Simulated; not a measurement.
## Nudged elastic band run: Zr4HCSe8

The input (input.yaml):

```yaml
crystal:
  lattice:
    - [7.6, 0.0, 0.0]
    - [-3.8, 6.581793, 0.0]
    - [0.0, 0.0, 13.9]
  atoms:
    - { symbol: Zr, position: [-0.01064463, -0.00618301, 0.15475717] }
    - { symbol: Se, position: [0.27535969, 0.12082466, 0.30845663] }
    - { symbol: Se, position: [0.18818453, 0.34579809, 0.05999924] }
    - { symbol: Zr, position: [0.03403237, 0.51624012, 0.17158027] }
    - { symbol: Se, position: [0.34057587, 0.66836201, 0.29144297] }
    - { symbol: Se, position: [0.18710979, 0.84057434, 0.05890634] }
    - { symbol: Zr, position: [0.51965402, 0.02954008, 0.18423684] }
    - { symbol: Se, position: [0.86398874, 0.17241901, 0.28833896] }
    - { symbol: Se, position: [0.66902996, 0.33308735, 0.05940055] }
    - { symbol: Zr, position: [0.52038532, 0.48880525, 0.18708295] }
    - { symbol: Se, position: [0.86490672, 0.69550882, 0.28525462] }
    - { symbol: Se, position: [0.65609388, 0.82499702, 0.063272] }
    - { symbol: C, position: [0.56143299, 0.28052409, 0.29247773] }
    - { symbol: H, position: [0.63989923, 0.32321726, 0.36169983] }
magnetization:
  spin_polarized: true
basis:
  ecutwfc: 420.0
kpoints:
  mp_grid: { grid: [2, 2, 1] }
hamiltonian:
  xc: pbe
scf:
  occupations: { method: fermi_dirac, width: 0.05 }
  lower_state_search: "off"
neb:
  images: 5
  f_tol: 0.03
  initial_path: idpp
  max_iterations: 50
  spring: 10.0
  final_atoms:
    - { symbol: Zr, position: [0.01965402, 0.02954008, 0.18423684] }
    - { symbol: Se, position: [0.36398874, 0.17241901, 0.28833896] }
    - { symbol: Se, position: [0.16902996, 0.33308735, 0.05940055] }
    - { symbol: Zr, position: [0.02038532, 0.48880525, 0.18708295] }
    - { symbol: Se, position: [0.36490672, 0.69550882, 0.28525462] }
    - { symbol: Se, position: [0.15609388, 0.82499702, 0.063272] }
    - { symbol: Zr, position: [0.48935537, -0.00618301, 0.15475717] }
    - { symbol: Se, position: [0.77535969, 0.12082466, 0.30845663] }
    - { symbol: Se, position: [0.68818453, 0.34579809, 0.05999924] }
    - { symbol: Zr, position: [0.53403237, 0.51624012, 0.17158027] }
    - { symbol: Se, position: [0.84057587, 0.66836201, 0.29144297] }
    - { symbol: Se, position: [0.68710979, 0.84057434, 0.05890634] }
    - { symbol: C, position: [1.06143299, 0.28052409, 0.29247773] }
    - { symbol: H, position: [1.13989923, 0.32321726, 0.36169983] }
  order_check: true
```

Launched with:

```bash
$ dft run input.yaml --threads 4 --pin off --max-ram 10240MiB --backend cpu --events-out ev --progress --plain --runs-dir out
```

Output, in part (warnings, iteration lines):

```
NEB end point (image 0): max|allowed force component| = 1.231e-2 eV/Å (the criterion of neb.relax_end_points is 1.000e-2)
NEB end point (image 6): max|allowed force component| = 1.232e-2 eV/Å (the criterion of neb.relax_end_points is 1.000e-2)
NEB iter   1: max|band force component| = 4.874e0 eV/Å  barrier→ = 3.5434 eV  barrier← = 3.5434 eV  Δτ_max = 0.2000 Å  (89 SCF iters)
NEB iter   2: max|band force component| = 2.679e0 eV/Å  barrier→ = 2.6273 eV  barrier← = 2.6273 eV  Δτ_max = 0.2000 Å  (53 SCF iters)
NEB iter   3: max|band force component| = 1.549e0 eV/Å  barrier→ = 1.9709 eV  barrier← = 1.9709 eV  Δτ_max = 0.2000 Å  (49 SCF iters)
NEB iter   4: max|band force component| = 1.668e0 eV/Å  barrier→ = 1.5455 eV  barrier← = 1.5455 eV  Δτ_max = 0.1046 Å  (50 SCF iters)
NEB iter   5: max|band force component| = 9.568e-1 eV/Å  barrier→ = 1.3437 eV  barrier← = 1.3437 eV  Δτ_max = 0.1031 Å  (48 SCF iters)
NEB iter   6: max|band force component| = 1.001e0 eV/Å  barrier→ = 1.1532 eV  barrier← = 1.1532 eV  Δτ_max = 0.1048 Å  (45 SCF iters)
NEB iter   7: max|band force component| = 9.409e-1 eV/Å  barrier→ = 0.9503 eV  barrier← = 0.9503 eV  Δτ_max = 0.1023 Å  (43 SCF iters)
NEB iter   8: max|band force component| = 9.815e-1 eV/Å  barrier→ = 0.8175 eV  barrier← = 0.8175 eV  Δτ_max = 0.1006 Å  (42 SCF iters)
[... lines left out ...]
NEB iter  50: max|band force component| = 1.735e-1 eV/Å  barrier→ = 0.3147 eV  barrier← = 0.3147 eV  CI = image 5  Δτ_max = 0.0616 Å  (37 SCF iters)
Error: NEB band did not converge after 50 iterations: max|band force component| = 1.73e-1 eV/Å (threshold 3.0e-2); raise `neb.max_iterations` in a new run, which can start from the last band evaluated (`neb.initial_path`, with `crystal.atoms` and `neb.final_atoms` set to its first and last images), …
```

The run ended unconverged. The band didn't meet its force threshold, so its energies are provisional: the largest band force was still 0.17 eV/Å, and over the last iterations the top moved between 0.31 and 0.33 eV. Limits of this set-up: coarse k mesh, slab without dipole correction, a typed lattice constant that wasn't relaxed here.

Final band (atoms are numbered from 1 in the order of the input):

```
image  path coordinate (Å)  energy (eV)  Se2–C13 (Å)  Zr7–C13 (Å)  Zr10–C13 (Å)
    0                 0.00         0.00         1.90         2.32          2.29
    1                 1.14         0.17         2.80         2.34          2.68
    2                 2.28         0.07         2.98         2.39          3.70
    3                 3.42         0.31         3.74         3.27          4.15
    4                 4.56         0.21         4.15         4.06          4.41
    5                 5.71         0.31         3.70         4.05          4.13
    6                 7.08         0.00         2.80         4.22          3.54
```

Time of the run: 19 min on 4 threads of Intel(R) Xeon(R) Platinum 8488C (Sapphire Rapids) (shared host), peak memory 3.5 GiB.
